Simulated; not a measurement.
All-electron atom: the protactinium ion Pa14+ in [Xe] 4f14 5d9.

Method: scalar-relativistic Kohn-Sham, BLYP, spin-polarised, spherical densities, finite nucleus; open shells are filled with parallel spins first (spin-orbit coupling, left out, can overturn this in heavy ions); Fermi nuclear charge, rms radius 5.6995 fm; computed with a radial shooting solver on a logarithmic mesh with Libxc functionals.

Energy parts (Ry):
| part | energy |
|---|---|
| total | -54275.8838 |
| kinetic | 63484.0474 |
| electron-nucleus | -135757.9333 |
| Hartree | 18908.9548 |
| exchange-correlation | -910.9528 |

Orbitals (lengths in bohr, moments of r in powers of bohr; r(90%) holds 90 % of the orbital's charge):
| orbital | occ. | eigenvalue (Ry) | <r^4> | r(90%) |
|---|---|---|---|---|
| 1s up | 1 | -8315.152 | 2.077e-07 | 0.0257 |
| 1s down | 1 | -8315.152 | 2.077e-07 | 0.0257 |
| 2s up | 1 | -1562.400 | 0.00002859 | 0.0910 |
| 2s down | 1 | -1562.384 | 0.00002859 | 0.0910 |
| 2p up | 3 | -1306.645 | 0.00002572 | 0.0885 |
| 2p down | 3 | -1306.632 | 0.00002572 | 0.0885 |
| 3s up | 1 | -405.7083 | 0.001009 | 0.221 |
| 3s down | 1 | -405.7015 | 0.001009 | 0.221 |
| 3p up | 3 | -334.4614 | 0.001193 | 0.231 |
| 3p down | 3 | -334.4539 | 0.001193 | 0.231 |
| 3d up | 5 | -271.3847 | 0.0009198 | 0.217 |
| 3d down | 5 | -271.3727 | 0.0009197 | 0.217 |
| 4s up | 1 | -115.1458 | 0.02048 | 0.466 |
| 4s down | 1 | -115.1309 | 0.02048 | 0.466 |
| 4p up | 3 | -91.82160 | 0.02825 | 0.506 |
| 4p down | 3 | -91.80775 | 0.02824 | 0.506 |
| 4d up | 5 | -67.92981 | 0.03556 | 0.538 |
| 4d down | 5 | -67.91361 | 0.03553 | 0.538 |
| 4f up | 7 | -42.48885 | 0.04138 | 0.559 |
| 4f down | 7 | -42.47109 | 0.04128 | 0.559 |
| 5s up | 1 | -38.02620 | 0.3576 | 0.949 |
| 5s down | 1 | -37.95573 | 0.3570 | 0.949 |
| 5p up | 3 | -30.69257 | 0.5597 | 1.06 |
| 5p down | 3 | -30.61223 | 0.5594 | 1.06 |
| 5d up | 5 | -22.72720 | 0.9888 | 1.23 |
| 5d down | 4 | -22.64384 | 0.9913 | 1.23 |

The highest occupied level is 5d down at -308.09 eV. Summed over all electrons, <r^2> = 17.46 bohr^2, which gives a Langevin (diamagnetic) susceptibility term of -13.8 x 10^-6 cm^3/mol. The electron density at the nucleus is 6.299e+06 e/bohr^3 (large components only). Spin moment in Bohr magnetons: 1. The density falls to 0.001 e/bohr^3 at r = 2.04 bohr. The spin density at the nucleus is -16.32 e/bohr^3 (1s -0.48, 2s -4.15, 3s 0.35, 4s 4.02, 5s -16.06).

The run behind this needed 0.27 s of wall time on one thread (processor not recorded).
